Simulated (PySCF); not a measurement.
Compound: C₂H₉BrGeSi₂.
SMILES with atom numbers: `[CH2:1]=[CH:2][SiH2:3][Si@@H:4]([GeH3:5])[Br:6]` (hydrogens: H7, H8 on C1; H9 on C2; H10, H11 on Si3; H12 on Si4; H13, H14, H15 on Ge5)

Computed with PBE0-D3(BJ)/def2-SVP geometry optimisation, gas phase in PySCF 2.14.0.

Problem. List the bond lengths, angles and torsions at this level.

Solution. 
| bond | length (Å) |
| --- | --- |
| C1=C2 | 1.338 |
| C2–Si3 | 1.871 |
| Si3–Si4 | 2.360 |
| Si4–Ge5 | 2.384 |
| Si4–Br6 | 2.251 |
| C1–H7 | 1.096 |
| C1–H8 | 1.096 |
| C2–H9 | 1.098 |
| Si3–H10 | 1.494 |
| Si3–H11 | 1.497 |
| Si4–H12 | 1.496 |
| Ge5–H13, Ge5–H14, Ge5–H15 | 1.539 |

Bonds in one row agree within 0.01 Å and their mean is given. A selection of angles:
| angle | degrees |
| --- | --- |
| C2–C1–H7 | 121.8 |
| C2–C1–H8 | 122.0 |
| H7–C1–H8 | 116.2 |
| C1–C2–Si3 | 123.4 |
| C1–C2–H9 | 118.3 |
| Si3–C2–H9 | 118.2 |
| C2–Si3–Si4 | 108.2 |
| C2–Si3–H10 | 110.0 |
| C2–Si3–H11 | 110.7 |
| Si4–Si3–H10 | 108.8 |
| Si4–Si3–H11 | 109.1 |
| H10–Si3–H11 | 110.0 |
| Si3–Si4–Ge5 | 110.8 |
| Si3–Si4–Br6 | 108.8 |
| Si3–Si4–H12 | 112.7 |
| Ge5–Si4–Br6 | 106.8 |
| Ge5–Si4–H12 | 110.7 |
| Br6–Si4–H12 | 106.7 |
| Si4–Ge5–H13 | 110.0 |
| Si4–Ge5–H14 | 110.7 |
| H13–Ge5–H14 | 109.0 |

Torsions: C1–C2–Si3–Si4 -103° (anticlinal); C2–Si3–Si4–Ge5 -1° (synperiplanar).

Si4 (SiH silicon) is tetrahedral (angles from 106.7° to 112.7°). Si3 (SiH2 silicon) is tetrahedral (angles from 108.2° to 110.7°). Ge5 (germanium bonded to Si and 3 H) is tetrahedral (angles from 108.9° to 110.7°).

Point group: C1 (no symmetry element, even within 0.4 Å). No PBE0-D3(BJ)/def2-SVP frequencies stand behind this structure, so it isn't proved a minimum. The numbers are those of one conformer.

The run took 1.7 min on an Arm Neoverse V1 with one thread, shared host. This is the geometry optimisation.
